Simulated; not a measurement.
Isolated molecules relaxed with PBE0-D4/def2-TZVP; ΔE leaves out vibrations. CCSD(T)/CBS is the MP2 limit (def2-TZVPP, def2-QZVPP) plus CCSD(T) − MP2 in def2-TZVPP, frozen cores. For Se outer-core shells are correlated without core-valence functions, which leaves a few kJ/mol of doubt a bond. Scalar relativity is left out up to krypton. Each species was taken in one conformer, which may not be the lowest.

Consider the substitution at a C–O bond: `NCOC=[Se]` + `CCS` → `CCSCN` + `OC=[Se]`.

| species | HF/def2-QZVPP energy (Eh) |
| --- | --- |
| `NCOC=[Se]` | -2607.91547 |
| `CCS` | -476.81742 |
| `CCSCN` | -570.91484 |
| `OC=[Se]` | -2513.80675 |

Task: Work out ΔE.

Result: ΔE = (-570.91484) + (-2513.80675) − (-2607.91547) − (-476.81742) = 0.01130 Eh = +7.1 kcal/mol. CCSD(T)/CBS gives +3.4 kcal/mol.

Largest T1 diagnostic among the species: 0.017.

In def2-TZVPP, CCSD(T) changes the Hartree–Fock value by −2.9 kcal/mol (the triples alone add −0.2 kcal/mol) and MP2 changes it by −3.9 kcal/mol. The D4 term adds −0.9 kcal/mol with B3LYP and −0.5 kcal/mol with PBE0; it sums over pairs of atoms, weighted by their polarisabilities, and B3LYP, whose exchange is more repulsive, gets the larger term.

B3LYP here is the variant with VWN-RPA as its local correlation; programs differ in this.

Wall-clock times of runs on species here (5 to 14 atoms): PBE0-D4/def2-TZVPP single point (4 runs), 1.6 to 3.8 s each; CCSD(T)/def2-TZVPP single point (4 runs), 15 s to 5.5 min each. They ran on 2 to 4 threads of various Arm Neoverse and Intel Xeon processors. The hosts were shared, so the times are rough. The program was a development build.
